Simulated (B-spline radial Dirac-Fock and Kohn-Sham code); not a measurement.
X-ray scattering factor of Ds⁷⁵⁺

System: darmstadtium as Ds⁷⁵⁺ in the configuration [Ar] 3d10 4s2 4p5 (predicted ground configuration).

Input of the calculation (task.json; shells as n, l, electrons):

```json
{"items": [{
  "Z": 110,
  "q": 75,
  "cfg": [[1, 0, 2], [2, 0, 2], [2, 1, 6], [3, 0, 2], [3, 1, 6], [3, 2, 10], [4, 0, 2], [4, 1, 5]],
  "A": 282,
  "rrms": 6.0522,
  "do": ["scatter"],
  "s": [0.0, 0.05, 0.1, 0.15, 0.2, 0.25, 0.3, 0.35, 0.4, 0.45, 0.5, 0.6, 0.7, 0.8, 0.9, 1.0, 1.1, 1.2, 1.4, 1.6, 1.8, 2.0, 2.5, 3.0, 3.5, 4.0, 5.0, 6.0],
  "pz": [0, 0.1, 0.2, 0.3, 0.4, 0.5, 0.6, 0.8, 1.0, 1.2, 1.4, 1.6, 1.8, 2.0, 2.5, 3.0, 4.0, 5.0, 7.0, 10.0, 15.0, 20.0, 30.0, 40.0, 60.0, 100.0],
  "hv_scatter": [2000, 10000, 17479.3, 30000, 50000, 100000, 200000, 1000000]
}]}
```

Launch: `python xray_run.py task.json out`

Model: relativistic Hartree-Fock (Dirac-Fock) wave functions, averaged over the configuration. Program: a radial atomic solver. f₀ is the Fourier transform of the spherical electron density, S the Waller-Hartree incoherent function, and s = sin θ/λ.

```csv
s (Å⁻¹),f₀,S
0,35.000,0.000
0.05,34.987,0.013
0.1,34.949,0.052
0.15,34.885,0.118
0.2,34.797,0.208
0.25,34.684,0.323
0.3,34.546,0.462
0.35,34.385,0.624
0.4,34.200,0.807
0.45,33.994,1.010
0.5,33.765,1.233
0.6,33.247,1.728
0.7,32.654,2.281
0.8,31.995,2.880
0.9,31.278,3.511
1,30.512,4.165
1.1,29.709,4.833
1.2,28.876,5.505
1.4,27.160,6.844
1.6,25.430,8.147
1.8,23.741,9.397
2,22.134,10.586
2.5,18.603,13.261
3,15.794,15.495
3.5,13.551,17.360
4,11.701,18.984
5,8.832,21.802
6,6.926,24.167
```

f₀ starts at the number of electrons, 35, and has fallen to half at s ≈ 2.70 Å⁻¹. The sum of ⟨r²⟩ over the electrons is 0.6927 bohr².
